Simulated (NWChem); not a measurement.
System meant: CH3BO; SMILES of its parts B.[C-]#[O+]

Here is an NWChem input.

```
start job
memory heap 200 mb stack 900 mb global 1100 mb
geometry units angstroms noautoz
  B      0.000000     0.000000    -1.333646
  H     -0.258965    -1.152049    -1.641191
  H     -0.868221     0.800295    -1.641191
  H      1.127186     0.351754    -1.641191
  O      0.000000     0.000000     1.317546
  C      0.000000     0.000000     0.185630
end
basis spherical
  * library def2-svp
end
dft
  xc pbe0
  iterations 4
  mulliken
end
task dft energy
```

End of the output:

```
    Atom       Charge   Shell Charges
 -----------   ------   -------------------------------------------------------
    1 B    5     5.50   1.96  0.49  0.27  1.68  0.96  0.14
    2 H    1     0.97   0.60  0.34  0.03
    3 H    1     0.97   0.60  0.34  0.03
    4 H    1     0.97   0.60  0.34  0.03
    5 O    8     7.92   1.98  0.92  0.62  2.65  1.72  0.04
    6 C    6     5.67   1.97  0.71  0.34  1.60  0.88  0.17

 center of mass
 --------------
 x =  -0.00000000 y =  -0.00000000 z =   0.15907603

 moments of inertia (a.u.)
 ------------------
         206.029435537511           0.000000000000          -0.000000000000
           0.000000000000         206.029435537511          -0.000000000000
          -0.000000000000          -0.000000000000          15.054069544305

     Multipole analysis of the density
     ---------------------------------

     L   x y z        total         alpha         beta         nuclear
     -   - - -        -----         -----         ----         -------
     0   0 0 0     -0.000000    -11.000000    -11.000000     22.000000

     1   1 0 0     -0.000000     -0.000000     -0.000000      0.000000
     1   0 1 0      0.000000      0.000000      0.000000     -0.000000
     1   0 0 1      0.561285      0.280643      0.280643     -0.000000

     2   2 0 0    -13.883341    -10.675967    -10.675967      7.468593
     2   1 1 0      0.000000      0.000000      0.000000     -0.000000
     2   1 0 1     -0.000000     -0.000000     -0.000000      0.000000
     2   0 2 0    -13.883341    -10.675967    -10.675967      7.468593
     2   0 1 1      0.000000      0.000000      0.000000      0.000000
     2   0 0 2    -16.742282    -63.843297    -63.843297    110.944312

 ------------------------------------------------------------------------
 dft energy failed                                                                                  0
 ------------------------------------------------------------------------
 ------------------------------------------------------------------------
  current input line :
    19: task dft energy
 ------------------------------------------------------------------------
 ------------------------------------------------------------------------
 This type of error is most commonly associated with calculations not reaching convergence criteria
 ------------------------------------------------------------------------
 For more information see the NWChem manual at https://nwchemgit.github.io

0:dft energy failed:Received an Error in Communication
```

**Question.** Can this run be used? If not, why, and what is the fix?

**Answer.** Convergence was not reached. Cause: the SCF was allowed too few iterations. This input runs:
```
start job
memory heap 200 mb stack 900 mb global 1100 mb
geometry units angstroms noautoz
  B      0.000000     0.000000    -1.333646
  H     -0.258965    -1.152049    -1.641191
  H     -0.868221     0.800295    -1.641191
  H      1.127186     0.351754    -1.641191
  O      0.000000     0.000000     1.317546
  C      0.000000     0.000000     0.185630
end
basis spherical
  * library def2-svp
end
dft
  xc pbe0
  iterations 150
  mulliken
end
task dft energy
```
It converges to -139.69164 Ha (PBE0/def2-SVP).
